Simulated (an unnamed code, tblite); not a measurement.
Cost and result up the ladder for C₁₂H₁₆Hf₆O₃₂ (started as a model of: Hf6O4(OH)4(O2CH)12) (66 atoms). Charge 0, multiplicity 1. Geometry: r2SCAN-D4/def2-SVP.

```xyz
66

Hf    0.033    0.352    2.478
Hf   -0.033   -0.352   -2.478
Hf   -0.234    2.468   -0.348
Hf    0.234   -2.468    0.348
Hf   -2.492   -0.227    0.066
Hf    2.492    0.227   -0.066
O    -1.513    1.457    1.233
O     0.952    1.266    0.858
O    -0.925   -0.973    1.202
O     1.550   -1.061    1.551
O    -1.146    0.785   -1.147
O     1.250    1.316   -1.624
O    -1.287   -1.712   -1.160
O     1.119   -1.078   -0.913
O    -0.075    2.437    3.245
O    -0.245    3.786    1.444
C    -0.128    3.561    2.678
O     0.169   -1.436    3.793
O     0.297   -3.234    2.435
C     0.211   -2.674    3.560
O    -1.897    0.263    3.578
O    -3.507   -0.106    2.040
C    -3.083    0.035    3.219
O     1.992    0.738    3.459
O     3.559    0.657    1.837
C     3.167    0.852    3.019
O    -0.290    1.425   -3.789
O    -0.418    3.223   -2.431
C    -0.460    2.651   -3.553
O     0.196   -2.426   -3.248
O     0.366   -3.775   -1.447
C     0.377   -3.538   -2.685
O    -2.003   -0.618   -3.476
O    -3.570   -0.538   -1.855
C    -3.190   -0.606   -3.054
O     1.909   -0.383   -3.562
O     3.518   -0.014   -2.024
C     3.107   -0.281   -3.184
O    -2.282    3.319   -0.503
O    -3.722    1.601   -0.240
C    -3.432    2.803   -0.479
O     1.619    3.690   -0.485
O     3.357    2.262   -0.305
C     2.844    3.409   -0.396
O    -1.618   -3.673    0.606
O    -3.355   -2.244    0.426
C    -2.841   -3.374    0.644
O     2.281   -3.336    0.382
O     3.720   -1.618    0.118
C     3.429   -2.839    0.231
H    -2.113    2.035    1.723
H     2.165   -1.482    2.166
H     1.746    1.838   -2.269
H    -1.798   -2.391   -1.620
H    -0.076    4.452    3.341
H     0.181   -3.345    4.446
H    -3.841   -0.038    4.029
H     3.945    1.145    3.757
H    -0.658    3.302   -4.433
H     0.553   -4.409   -3.353
H    -3.989   -0.674   -3.823
H     3.886   -0.433   -3.963
H    -4.285    3.487   -0.680
H     3.551    4.267   -0.412
H    -3.545   -4.199    0.887
H     4.279   -3.555    0.206
```

The unnamed code on 11 threads of AMD EPYC 7R13 on a shared host and a whole NVIDIA H100 80GB HBM3; xTB runs through tblite. Times are rough, summed over both states, and most runs start from the orbitals of an earlier one. PBE0-D4/def2-TZVP serves as the yardstick here, not as an exact answer. The other state is a doublet.

In the def2 sets Hf takes a core potential; there is no spin–orbit coupling. The xTB rows come from tblite. Single mean-field runs in def2-TZVP are fitted with def2-universal-jkfit.

Run but left out: PBE-D4/def2-TZVP (charge +1 doublet: an occupied level 0.00 eV above an empty one).

Raw xTB energies of ions are shifted by several eV.

| level | functions | wall time |
| --- | --- | --- |
| GFN2-xTB | 246 | – |
| GFN1-xTB | 262 | – |
| r2SCANh-D4/def2-TZVP (with forces) | 1700 | 66 s |
| PBE0-D4/def2-TZVP | 1700 | 67 s |

(1) Estimate what each level gives for the vertical IE (eV).

## Answers

(1) 
```tsv
level	vertical IE (eV)	difference from PBE0-D4/def2-TZVP (eV)
GFN2-xTB	11.87	2.86
GFN1-xTB	12.49	3.48
r2SCANh-D4/def2-TZVP (with forces)	8.68	-0.33
PBE0-D4/def2-TZVP	9.01	0.00
```
